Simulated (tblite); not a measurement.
Parent: `[F:1][SiH2:2][S:3][SiH2:4][F:5]` with F1–Si2–S3–Si4 -59°, Si2–S3–Si4–F5 -59°, F2H4SSi2.

Computed geometry: GFN2-xTB, gas phase. One conformer each, not checked by frequencies here.

| coordinate of the parent | value |
| --- | --- |
| F1–Si2 | 1.609 Å |
| Si2–S3 | 2.141 Å |
| S3–Si4 | 2.141 Å |
| Si4–F5 | 1.609 Å |
| F1–Si2–S3 | 108.0° |
| Si2–S3–Si4 | 102.7° |
| S3–Si4–F5 | 107.9° |

Problem. How does the shared frame change in `[CH3:1][Si@@H:2]([F:3])[S:4][SiH2:5][F:6]` with C1–Si2–S4–Si5 -169°, Si2–S4–Si5–F6 -52°, CH6F2SSi2? Atoms pair as F1 = F3, Si2 = Si2, S3 = S4, Si4 = Si5, F5 = F6 (parent first).

Solution. 
| parent | relative | value in the relative | change |
| --- | --- | --- | --- |
| F1–Si2 | F3–Si2 | 1.617 Å | +0.008 |
| Si2–S3 | Si2–S4 | 2.152 Å | +0.011 |
| S3–Si4 | S4–Si5 | 2.136 Å | -0.005 |
| Si4–F5 | Si5–F6 | 1.609 Å | 0.000 |
| F1–Si2–S3 | F3–Si2–S4 | 107.0° | -1.0 |
| Si2–S3–Si4 | Si2–S4–Si5 | 102.0° | -0.7 |
| S3–Si4–F5 | S4–Si5–F6 | 108.0° | +0.1 |

Of the parent's bonds, Si2–S3 changes most (+0.011 Å). Bonds of the relative outside the shared frame: C1–Si2 1.882 Å. Point group C2 → C1.

Problem. How does the shared frame change in `[CH2:1]=[CH:2][CH2:3][Si@H:4]([F:5])[S:6][SiH2:7][F:8]` with C1–C2–C3–Si4 107°, C2–C3–Si4–F5 -176°, C3–Si4–S6–Si7 168°, Si4–S6–Si7–F8 51°, C3H8F2SSi2? Atoms pair as F1 = F5, Si2 = Si4, S3 = S6, Si4 = Si7, F5 = F8 (parent first).

Solution. 
| parent | relative | value in the relative | change |
| --- | --- | --- | --- |
| F1–Si2 | F5–Si4 | 1.619 Å | +0.010 |
| Si2–S3 | Si4–S6 | 2.147 Å | +0.006 |
| S3–Si4 | S6–Si7 | 2.139 Å | -0.002 |
| Si4–F5 | Si7–F8 | 1.608 Å | -0.001 |
| F1–Si2–S3 | F5–Si4–S6 | 107.1° | -0.9 |
| Si2–S3–Si4 | Si4–S6–Si7 | 101.5° | -1.2 |
| S3–Si4–F5 | S6–Si7–F8 | 107.8° | -0.1 |

Of the parent's bonds, F1–Si2 changes most (+0.010 Å). Bonds of the relative outside the shared frame: C1=C2 1.320, C2–C3 1.491, C3–Si4 1.893 Å. Point group C2 → C1.

Problem. How does the shared frame change in `[F:1][SiH2:2][S:3][Si@@H:4]([F:5])[CH:6]1[CH2:7][CH2:8][CH2:9]1` with F1–Si2–S3–Si4 51°, Si2–S3–Si4–F5 53°, S3–Si4–C6–C7 -67°, Si4–C6–C7–C8 -131°, C6–C7–C8–C9 12°, C7–C8–C9–C6 -12°, Si4–C6–C9–C8 132°, C4H10F2SSi2? Atoms pair as F1 = F1, Si2 = Si2, S3 = S3, Si4 = Si4, F5 = F5 (parent first).

Solution. 
| parent | relative | value in the relative | change |
| --- | --- | --- | --- |
| F1–Si2 | F1–Si2 | 1.608 Å | -0.001 |
| Si2–S3 | Si2–S3 | 2.136 Å | -0.005 |
| S3–Si4 | S3–Si4 | 2.148 Å | +0.007 |
| Si4–F5 | Si4–F5 | 1.617 Å | +0.008 |
| F1–Si2–S3 | F1–Si2–S3 | 107.9° | -0.1 |
| Si2–S3–Si4 | Si2–S3–Si4 | 101.1° | -1.6 |
| S3–Si4–F5 | S3–Si4–F5 | 106.7° | -1.2 |

Of the parent's bonds, S3–Si4 and Si4–F5 change most and about equally (+0.007 to +0.008 Å). Bonds of the relative outside the shared frame: Si4–C6 1.882, C6–C7 1.546, C7–C8 1.534, C8–C9 1.534, C6–C9 1.542 Å. Point group C2 → C1.

Timing: 4 timed runs behind this (GFN2-xTB geometry optimisation; inputs of 9 to 19 atoms) took 0.43 to 5.2 s of wall time each, on one thread of Intel Xeon at 2.5 GHz. The hosts were shared with other jobs, which can slow a run.
